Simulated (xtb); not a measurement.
Relaxation of C3H9Ga (intended: SMILES CC[CH2][GaH2]; flat 2D drawing with 0.05 A of noise). Method: GFN2-xTB as run in xtb 6.7.1.

```bash
xtb start.xyz --gfn 2 --chrg 0 --uhf 0 --ohess vtight --cycles 600 --iterations 500
```

```xyz
13

C     -0.022927     1.712137    -1.570935
C     -0.025363     0.530834    -0.509482
C      0.082734    -0.716937     0.714673
Ga     0.148718    -1.964888     1.730897
H      0.991655     1.545104    -1.830131
H     -1.243998     1.959429    -1.340404
H     -0.200423     2.617884    -2.334915
H      1.019809     0.278830    -0.717180
H     -1.085583     0.671782    -0.217234
H     -1.023925    -0.592513     0.886072
H      1.132519    -0.951559     0.432846
H     -1.207902    -2.318741     2.704244
H      1.434689    -2.771435     2.051616
```

Output:

```
   -------------------------------------------------
          |                Calculation Setup                |
           -------------------------------------------------

          program call               : xtb start.xyz --gfn 2 --chrg 0 --uhf 0 --ohess vtight --cycles 600 --iterations 500
          coordinate file            : start.xyz


molecular fragmentation (1/2 indicates fragments):
1111111111112
# atoms in fragment 1/2:    12     1
 fragment masses (1/2) :      113.82        1.01
CMA distance (Bohr)    :   4.728
constraining FC (au)   :  0.0500

           -------------------------------------------------
          |                 G F N 2 - x T B                 |
           -------------------------------------------------

        Reference                      10.1021/acs.jctc.8b01176
      * Hamiltonian:
        H0-scaling (s, p, d)           1.850000    2.230000    2.230000
        zeta-weighting                 0.500000
      * Dispersion:
        s8                             2.700000
        a1                             0.520000
        a2                             5.000000
        s9                             5.000000
      * Repulsion:
        kExp                           1.500000    1.000000
        rExp                           1.000000
      * Coulomb:
        alpha                          2.000000
        third order                    shell-resolved
        anisotropic                    true
        a3                             3.000000
        a5                             4.000000
        cn-shift                       1.200000
        cn-exp                         4.000000
        max-rad                        5.000000


          ...................................................
          :                      SETUP                      :
          :.................................................:
          :  # basis functions                  31          :
          :  # atomic orbitals                  30          :
          :  # shells                           18          :
          :  # electrons                        24          :
          :  max. iterations                   500          :
          :  Hamiltonian                  GFN2-xTB          :
          :  restarted?                      false          :
          :  GBSA solvation                  false          :
          :  PC potential                    false          :
          :  electronic temp.          300.0000000     K    :
          :  accuracy                    1.0000000          :
          :  -> integral cutoff          0.2500000E+02      :
          :  -> integral neglect         0.1000000E-07      :
          :  -> SCF convergence          0.1000000E-05 Eh   :
          :  -> wf. convergence          0.1000000E-03 e    :
          :  Broyden damping             0.4000000          :
          :  net charge                          0          :
          :  unpaired electrons                  0          :
          ...................................................

 iter      E             dE          RMSdq      gap      omega  full diag
   1    -11.7001538 -0.117002E+02  0.723E+00    1.71       0.0  T
   2    -11.7405075 -0.403538E-01  0.772E+00    0.59       1.0  T
   3    -11.7808596 -0.403520E-01  0.589E+00    0.87       1.0  T
   4    -10.6605036  0.112036E+01  0.848E+00    1.02       1.0  T
   5    -11.7809740 -0.112047E+01  0.141E+00    0.93       1.0  T
   6    -11.7800592  0.914854E-03  0.789E-01    0.87       1.0  T
   7    -11.7861656 -0.610643E-02  0.633E-01    0.91       1.0  T
   8    -11.7872904 -0.112476E-02  0.234E-01    0.85       1.0  T
   9    -11.7875201 -0.229767E-03  0.158E-01    0.87       1.0  T
  10    -11.7876255 -0.105329E-03  0.349E-02    0.88       1.0  T
  11    -11.7876273 -0.187661E-05  0.137E-02    0.88       2.0  T
  12    -11.7876282 -0.831519E-06  0.486E-03    0.89       5.7  T
  13    -11.7876282  0.449145E-08  0.316E-03    0.89       8.8  T
  14    -11.7876282 -0.621546E-07  0.188E-03    0.89      14.7  T
  15    -11.7876282 -0.177224E-07  0.274E-04    0.89     101.1  T
  16    -11.7876282 -0.269720E-09  0.171E-04    0.89     161.8  T

   *** convergence criteria satisfied after 16 iterations ***

         #    Occupation            Energy/Eh            Energy/eV
      -------------------------------------------------------------
         1        2.0000           -0.6312373             -17.1768
       ...           ...                  ...                  ...
         6        2.0000           -0.5086253             -13.8404
         7        2.0000           -0.4499333             -12.2433
         8        2.0000           -0.4458577             -12.1324
         9        2.0000           -0.4163077             -11.3283
        10        2.0000           -0.3925158             -10.6809
        11        2.0000           -0.3518979              -9.5756
[...]
 q only:       -0.027       0.309      -0.738
   full:        0.015       0.189      -0.808       2.110
molecular quadrupole (traceless):
                xx          xy          yy          xz          yz          zz
 q only:        0.880       0.681       2.029       0.006       1.777      -2.909
  q+dip:        0.976       0.155       1.524      -0.204       1.515      -2.501
   full:        0.693       2.464       4.078      -0.160       1.988      -4.771

           -------------------------------------------------
          |                Geometry Summary                 |
           -------------------------------------------------

      molecular mass/u    :      114.8267405
   center of mass at/Å    :        0.0990655      -0.5826322       0.8173326
  moments of inertia/u·Å² :        0.5280831E+02   0.2158767E+03   0.2442212E+03
rotational constants/cm⁻¹ :        0.3192231E+00   0.7808918E-01   0.6902607E-01

 * 11 selected distances

     #   Z          #   Z                                           value/Å
     1   6 C        2   6 C                                       1.5220691
     2   6 C        3   6 C                                       1.5321024
     1   6 C        5   1 H                                       1.0892278
     1   6 C        6   1 H                                       1.0879226 (min)
     1   6 C        7   1 H                                       1.0997639
     2   6 C        8   1 H                                       1.0940344
     2   6 C        9   1 H                                       1.0973827
     3   6 C       10   1 H                                       1.0974259
     3   6 C       11   1 H                                       1.0974665
     4  31 Ga      12   1 H                                       1.5873583
     4  31 Ga      13   1 H                                       1.5875240 (max)

 * 3 distinct bonds (by element types)

   Z      Z             #   av. dist./Å        max./Å        min./Å
   1 H    6 C           7     1.0947462     1.0997639     1.0879226
   6 C    6 C           2     1.5270858     1.5321024     1.5220691
   1 H   31 Ga          2     1.5874412     1.5875240     1.5873583

           -------------------------------------------------
          |               Frequency Printout                |
           -------------------------------------------------
 projected vibrational frequencies (cm⁻¹)
eigval :       -0.00    -0.00     0.00     0.00     0.00     0.00
eigval :       93.38   126.52   136.57   257.84   342.43   389.42
eigval :      419.21   508.31   639.19   711.74   818.03   920.85
eigval :      975.03  1020.51  1096.21  1170.98  1194.60  1248.71
eigval :     1329.66  1402.98  1442.54  1471.30  1479.05  1489.83
eigval :     1527.88  1574.32  2878.11  2884.62  2899.40  2906.47
eigval :     2947.78  3013.88  3030.85
 reduced masses (amu)
   1: 33.99   2: 34.72   3: 15.73   4: 38.24   5: 39.48   6: 36.35   7:  8.54   8:  9.96
   9: 11.85  10:  2.80  11:  5.53  12: 10.63  13:  6.63  14: 14.94  15:  5.24  16:  2.19
  17:  2.43  18:  7.70  19:  2.49  20:  2.90  21:  8.53  22:  5.51  23:  5.01  24:  2.45
  25:  4.57  26:  3.24  27:  1.90  28:  1.48  29:  1.92  30:  1.63  31:  1.66  32:  2.18
  33:  1.72  34:  1.96  35:  1.53  36:  1.81  37:  1.65  38:  1.75  39:  1.68
 IR intensities (km·mol⁻¹)
   1:  0.09   2:  0.37   3:  0.19   4:  0.07   5:  0.92   6:  0.47   7:  0.66   8:  1.25
   9:  1.03  10:  3.62  11: 50.85  12: 68.96  13:150.64  14: 65.92  15:110.52  16:469.70
  17:  3.52  18:  0.75  19: 17.49  20:  6.17  21:  4.57  22:  3.42  23:  7.20  24:  5.65
  25:  3.35  26:  3.28  27:  5.02  28:  1.70  29:  6.97  30:  3.22  31:303.13  32:820.51
Molecule has no symmetry elements
It seems to be the C1 point group
  33: 66.15  34: 40.71  35: 40.55  36: 41.78  37: 75.06  38: 31.21  39: 29.70
 Raman intensities (Ä⁴*amu⁻¹)
   1:  0.00   2:  0.00   3:  0.00   4:  0.00   5:  0.00   6:  0.00   7:  0.00   8:  0.00
   9:  0.00  10:  0.00  11:  0.00  12:  0.00  13:  0.00  14:  0.00  15:  0.00  16:  0.00
  17:  0.00  18:  0.00  19:  0.00  20:  0.00  21:  0.00  22:  0.00  23:  0.00  24:  0.00
  25:  0.00  26:  0.00  27:  0.00  28:  0.00  29:  0.00  30:  0.00  31:  0.00  32:  0.00
  33:  0.00  34:  0.00  35:  0.00  36:  0.00  37:  0.00  38:  0.00  39:  0.00
 output can be read by thermo (or use thermo option).
 writing <g98.out> molden fake output.
 recommended (thermochemical) frequency scaling factor: 1.0
           -------------------------------------------------
          |             Thermodynamic Functions             |
           -------------------------------------------------

c1  symmetry found (for desy threshold:  0.10E+00) used in thermo

          ...................................................
          :                      SETUP                      :
          :.................................................:
          :  # frequencies                          33      :
          :  # imaginary freq.                       0      :
          :  linear?                             false      :
          :  only rotor calc.                    false      :
          :  symmetry                               c1      :
          :  rotational number                       1      :
          :  scaling factor                  1.0000000      :
          :  rotor cutoff                   50.0000000 cm⁻¹ :
          :  imag. cutoff                  -20.0000000 cm⁻¹ :
          :.................................................:

    mode    ω/cm⁻¹     T·S(HO)/kcal·mol⁻¹    T·S(FR)/kcal·mol⁻¹   T·S(vib)
   ------------------------------------------------------------------------
       1     93.38    -1.06976 ( 92.40%)    -0.87119 (  7.60%)    -1.05468
       2    126.52    -0.89391 ( 97.62%)    -0.78128 (  2.38%)    -0.89123
       3    136.57    -0.85014 ( 98.24%)    -0.75867 (  1.76%)    -0.84852
       4    257.84    -0.49980 ( 99.86%)    -0.57050 (  0.14%)    -0.49990
   ------------------------------------------------------------------------

   temp. (K)  partition function   enthalpy   heat capacity  entropy
                                   cal/mol     cal/K/mol   cal/K/mol   J/K/mol
 298.15  VIB   37.5                 2724.598     18.379     16.277
         ROT  0.127E+06              888.752      2.981     26.342
         INT  0.478E+07             3613.350     21.360     42.619
         TR   0.119E+28             1481.254      4.968     40.112
         TOT                        5094.6041    26.3284    82.7311   346.1468

       T/K    H(0)-H(T)+PV         H(T)/Eh          T*S/Eh         G(T)/Eh
   ------------------------------------------------------------------------
    298.15    0.811877E-02    0.109151E+00    0.393082E-01    0.698432E-01
   ------------------------------------------------------------------------

         :::::::::::::::::::::::::::::::::::::::::::::::::::::
         ::                  THERMODYNAMIC                  ::
         :::::::::::::::::::::::::::::::::::::::::::::::::::::
         :: total free energy         -12.097817299723 Eh   ::
         ::.................................................::
         :: total energy              -12.167660494231 Eh   ::
         :: zero point energy           0.101032623512 Eh   ::
         :: G(RRHO) w/o ZPVE           -0.031189429004 Eh   ::
         :: G(RRHO) contrib.            0.069843194508 Eh   ::
         :::::::::::::::::::::::::::::::::::::::::::::::::::::

optimized geometry written to: xtbopt.xyz


           -------------------------------------------------
          | TOTAL ENERGY              -12.167660494231 Eh   |
          | TOTAL ENTHALPY            -12.058509102362 Eh   |
          | TOTAL FREE ENERGY         -12.097817299723 Eh   |
          | GRADIENT NORM               0.000024213697 Eh/α |
          | HOMO-LUMO GAP               4.975618725893 eV   |
           -------------------------------------------------
```

Outcome: the intended bonds are there; minimum. Bonds are judged by distance (1.2 times the sum of covalent radii, 1.32 for bridging hydrogen, 1.5 where pieces are held stiffly; atoms across a flat four-ring of two O, N, S or halogen bridges, and doubly bridged s-block atoms, are not joined).
